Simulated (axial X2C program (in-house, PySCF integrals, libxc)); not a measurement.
**Potential curves of AtS⁻, with spin–orbit coupling**

All values were computed with an in-house all-electron X2C program for linear molecules (integrals from PySCF). Two-component (2c) means X2C with spin–orbit coupling and atomic mean-field two-electron Coulomb and Gaunt terms. Basis: At dyall-acv3z [13s15p11d6f1g], S dyall-av3z [9s8p3d2f] (cores contracted in-house); Gaussian nuclei, density fitting, unrestricted open shells. Masses: At 209.987 u, S 31.972 u.

State: Ω = 0 (closed shell). Energies in eV from the fragments at the same level (At- + S). Fits are polynomials in 1 − R0/R over 0.85 to 1.23 times the lowest point R0.

```tsv
R (Å)	HF	CCSD(T)
2.3050	0.2239	-1.2871
2.3810	0.0083	-1.5156
2.4570	-0.1027	-1.6403
2.5330	-0.1367	-1.6883
2.6217	-0.1071	-1.6750
2.7103	-0.0271	-1.6105
```

Correlated methods: 14 electrons correlated (number of frozen shells: At 5 s, 4 p, 3 d, 1 f; S 2 s, 1 p), 262 virtual spin orbitals or spinors in MP2, 90 natural virtuals in coupled cluster.

The state is one determinant whose occupation by symmetry is held fixed; it was picked as the lowest of a PBE0 search that is not exhaustive. Closed shells are restricted here (equal orbitals for both partners); the stretched side of such a curve lies too high. De is counted from the lowest determinant-based energies of the atoms at the same level, without counterpoise correction. CCSD and (T) use frozen natural virtuals with an MP2 correction for the truncation; (T) itself is uncorrected, so its De runs slightly low. With the outer-core shells frozen, correlated bond lengths of heavy atoms tend to come out a few hundredths of an ångström too long. Hartree–Fock gets electron affinities wrong, so its lowest charge split need not be the true one. Coupled cluster ran on the points near the minimum only. MP2 and coupled cluster on one determinant become unreliable at the stretched end.

(1) What are Re, ωe and De at the HF level?

(2) What are Re, ωe and De at the CCSD(T) level?

Answers

(1) At HF, 2c: Re = 2.537 Å, ωe ≈ 303 cm⁻¹, De = 0.14 eV to At- + S; Be follows as 0.0944 cm⁻¹.

(2) At CCSD(T), 2c: Re = 2.558 Å, ωe ≈ 290 cm⁻¹, De = 1.69 eV to At- + S; Be follows as 0.0929 cm⁻¹.

Cost: of two timed runs behind this (inputs of 2 atoms), the shorter needed 6.9 s of wall time and the longer 40 s, on one thread of AMD EPYC 7B13 (Zen 3). The hosts were shared with other jobs, which can slow a run.
